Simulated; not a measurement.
Results of a calculation; reference values are marked as such.
All-electron atom: neutral americium in [Xe] 4f14 5d10 5f7 6s1 6p6 7s2 7p1 (not the ground configuration).

Code: a radial shooting solver on a logarithmic mesh with Libxc functionals. Model: Dirac Kohn-Sham, exchange-only B88, spin-unpolarised, spherical densities, finite nucleus; open shells fill j = l - 1/2 first; Fermi nuclear charge, rms radius 5.9048 fm.

Energy parts (eV):
total: -829687.37
kinetic: 1032915.43
electron-nucleus: -2156614.23
Hartree: 307726.05
exchange: -13714.62

Orbitals (lengths in bohr, moments of r in powers of bohr):
orbital	occ.	eigenvalue (eV)	<r>	<1/r>	small-component weight
1s1/2	2	-125091.9	0.01302	129.8	1.37e-01
2s1/2	2	-23655.00	0.05379	33.07	3.26e-02
2p1/2	2	-22865.46	0.04333	33.08	3.28e-02
2p3/2	4	-18370.20	0.05397	23.66	2.73e-02
3s1/2	2	-6034.696	0.1402	11.99	1.12e-02
3p1/2	2	-5668.181	0.1314	11.91	1.12e-02
3p3/2	4	-4623.746	0.1505	9.417	9.60e-03
3d3/2	4	-4038.474	0.1295	9.321	9.50e-03
3d5/2	6	-3830.378	0.1351	8.835	9.10e-03
4s1/2	2	-1567.924	0.3039	5.146	4.13e-03
4p1/2	2	-1399.773	0.3015	5.040	4.03e-03
4p3/2	4	-1123.063	0.3388	4.183	3.41e-03
4d3/2	4	-854.3080	0.3342	4.007	3.20e-03
4d5/2	6	-803.9481	0.3452	3.835	3.05e-03
4f5/2	6	-450.1335	0.3314	3.581	2.71e-03
4f7/2	8	-436.6501	0.3367	3.517	2.65e-03
5s1/2	2	-354.8656	0.6271	2.307	1.37e-03
5p1/2	2	-287.7370	0.6495	2.196	1.27e-03
5p3/2	4	-219.6899	0.7293	1.874	1.05e-03
5d3/2	4	-120.9525	0.8092	1.652	8.49e-04
5d5/2	6	-110.8255	0.8372	1.586	8.00e-04
6s1/2	1	-54.4593	1.381	0.9695	3.34e-04
6p1/2	2	-34.7432	1.538	0.8602	2.67e-04
6p3/2	4	-23.7135	1.786	0.7231	1.98e-04
5f5/2	6	-7.0361	1.279	1.051	3.81e-04
5f7/2	1	-5.8256	1.322	1.019	3.61e-04
7s1/2	2	-4.8126	3.774	0.3340	4.26e-05
7p1/2	1	-1.7636	5.074	0.2478	2.23e-05
7p3/2	0	-1.0614	6.242	0.2010	1.45e-05

The highest occupied level is 7p1/2 at -1.764 eV. The electron density at the nucleus is 7.884e+06 e/bohr^3. The density falls to 0.001 e/bohr^3 at r = 5.50 bohr.

Timing: the calculation behind this took 0.21 s on one thread (processor not recorded).
